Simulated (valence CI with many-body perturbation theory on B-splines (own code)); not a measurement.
## Rn¹³⁺: input, log and results

Calculated by configuration interaction combined with many-body perturbation theory (CI+MBPT): five valence electrons over a frozen Dirac-Fock core [Xe] 4f14, a basis of 6 s, 6 p, 5 d, 5 f, 1 g functions for each j, with the one-electron correlation potential Σ1 (screened to all orders), the two-electron term Σ2, the three-electron term Σ3, Breit, model QED; selected single and double excitations, second order for the rest, scaled by the run's own slope (own B-spline code, finite nucleus).

Command, and the settings that its task file holds:

```sh
python run_cv.py task.json out
```

```
atom Rn  Z=86  mass_number=222  rms_radius_fm=5.6915
core [Xe] 4f14
valence 5d5
avg = 1
basis = S
breit = 1
cap = 10000
capref = 1200
cscale = 1
de = 0.0
dress = 0
eps = 2e-08
extrap = 1
h = 1.1
hh = 1
l2 = 3
lcore = 6
maxit = 60
n2 = 5
natural = 1
nlev = 20
nno = [3, 3, 3, 3, 1]
nroot = 26
nsp = [3, 3, 2, 2, 0]
pt2 = 1
qed = 1
rpa = 1
s1 = 1
s2 = 1
s3 = 1
screen = 1
tol = 2e-05
whole = 1
```

It took 2.3 min on 1 thread of Arm Neoverse N1 (shared host).

Log. The first blocks belong to the next ion, which gives the ionisation energy. Fields: 2J, parity (1 odd), roots, reference size, generating configurations, candidates as configurations/state functions, variational space P, stored matrix elements, Davidson steps; e2 is the range of second-order energies in hartree. The first line gives the box (bohr), its intervals, the orbitals and the steps of their self-consistent field. Window is the range of levels sought, series limit the energy at which the first omitted orbital would enter, core excitation an estimate of the first excitation out of the core, left out the lowest levels not solved, and shifts from estimates the range by which levels moved from their first estimate, all in cm⁻¹.

```
rmax 12.0 intervals 31 orbitals 40 references ['5d5', '5d4 6s', '5d4 5f', '5d4 6p'] scf 6 t 1.3
2J=0 par=0 roots 2 ref 7 generators 4 cand 1152/2061 P 578/998 nnz 0 it 0
2J=0 par=0 roots 2 ref 7 generators 15 cand 6181/14347 P 1197/2423 nnz 0 it 5
   second order: generators 29 cand 10713/25715 e2 -0.00002 -0.00001
reference levels 446, estimated 32, window 124259 1/cm; series limit 1259357, core excitation 371662
2J=5 par=0 roots 7 ref 24 generators 13 cand 5722/162522 P 274/3521 nnz 3.1e+06 it 5
2J=5 par=0 roots 7 ref 24 generators 26 cand 11971/383331 P 744/9992 nnz 2e+07 it 7
   second order: generators 55 cand 21477/726003 e2 -0.00124 -0.00050
2J=7 par=0 roots 5 ref 20 generators 7 cand 5716/176704 P 220/3461 nnz 3.2e+06 it 5
2J=7 par=0 roots 5 ref 20 generators 19 cand 10448/390713 P 644/9998 nnz 2.3e+07 it 7
   second order: generators 40 cand 21450/836919 e2 -0.00101 -0.00060
2J=3 par=0 roots 5 ref 19 generators 10 cand 6732/144716 P 306/3511 nnz 2.9e+06 it 5
2J=3 par=0 roots 5 ref 19 generators 16 cand 8893/209243 P 920/9996 nnz 1.9e+07 it 8
   second order: generators 45 cand 19757/536898 e2 -0.00071 -0.00039
2J=11 par=0 roots 3 ref 7 generators 9 cand 5487/145013 P 311/3502 nnz 3e+06 it 4
2J=11 par=0 roots 3 ref 7 generators 19 cand 9449/300175 P 884/9987 nnz 2e+07 it 6
   second order: generators 44 cand 20391/671400 e2 -0.00036 -0.00030
2J=9 par=0 roots 4 ref 14 generators 8 cand 5638/168993 P 249/3508 nnz 3.2e+06 it 4
2J=9 par=0 roots 4 ref 14 generators 16 cand 7601/234166 P 728/9974 nnz 2.2e+07 it 7
   second order: generators 40 cand 20375/775963 e2 -0.00075 -0.00052
2J=1 par=0 roots 3 ref 13 generators 7 cand 5474/66808 P 514/3511 nnz 2.7e+06 it 4
2J=1 par=0 roots 3 ref 13 generators 16 cand 7329/88072 P 1387/9991 nnz 1.4e+07 it 7
   second order: generators 37 cand 19722/297708 e2 -0.00019 -0.00012
2J=13 par=0 roots 1 ref 3 generators 3 cand 4112/100742 P 354/3493 nnz 3.6e+06 it 4
2J=13 par=0 roots 1 ref 3 generators 7 cand 6489/157329 P 903/9505 nnz 1.7e+07 it 5
   second order: generators 19 cand 15116/422733 e2 -0.00015 -0.00015
left out: unestimated 179549, estimated 162814, shifts from estimates -378 to 37
operators 5.0
```

The Davidson iterations converged. The settings are bad on purpose, so the numbers may not be properties of the ion.

No measured spectrum was set against this ion. As an estimate, terms of the open shell hold to 2 to 4 % of their energy, and close levels can change places. Only levels of the ground parity were solved; by the run's estimate the other parity begins above the list, which can be wrong where configurations are misplaced.

```
Valence energy                            : -59.45714 hartree
Ionisation energy                         : 268.9 eV (NIST: 264 ± 3 eV (theoretical))
Reference configurations for the orbitals : 5d5, 5d4 6s, 5d4 5f, 5d4 6p
Radial orbitals                           : 40
Box radius                                : 12.02 bohr
Largest variational space                 : 9998
Lowest levels                             : (5d3/2^4 5d5/2) J=5/2 0.0, (5d3/2^3 5d5/2^2) J=5/2 [a] 35475, (5d3/2^3 5d5/2^2) J=7/2 [a] 52788, (5d3/2^3 5d5/2^2) J=3/2 [a] 54554, (5d3/2^3 5d5/2^2) J=11/2 57020, (5d3/2^3 5d5/2^2) J=9/2 61580, (5d3/2^3 5d5/2^2) J=5/2 [b] 64289, (5d3/2^3 5d5/2^2) J=1/2 67240, (5d3/2^3 5d5/2^2) J=7/2 [b] 72388, (5d3/2^2 5d5/2^3) J=5/2 [a] 88956, (5d3/2^3 5d5/2^2) J=3/2 [b] 90410, (5d3/2^2 5d5/2^3) J=7/2 [a] 97863, (5d3/2^2 5d5/2^3) J=11/2 100960, (5d3/2^2 5d5/2^3) J=9/2 [a] 103120 cm⁻¹
```

Levels are named by their leading jj configuration (3d3/2^4 stands for four electrons in 3d with j = 3/2), which in mixed levels can hold well under half, so a name can repeat and another be missing. Letters in brackets count levels of one name in rising energy.
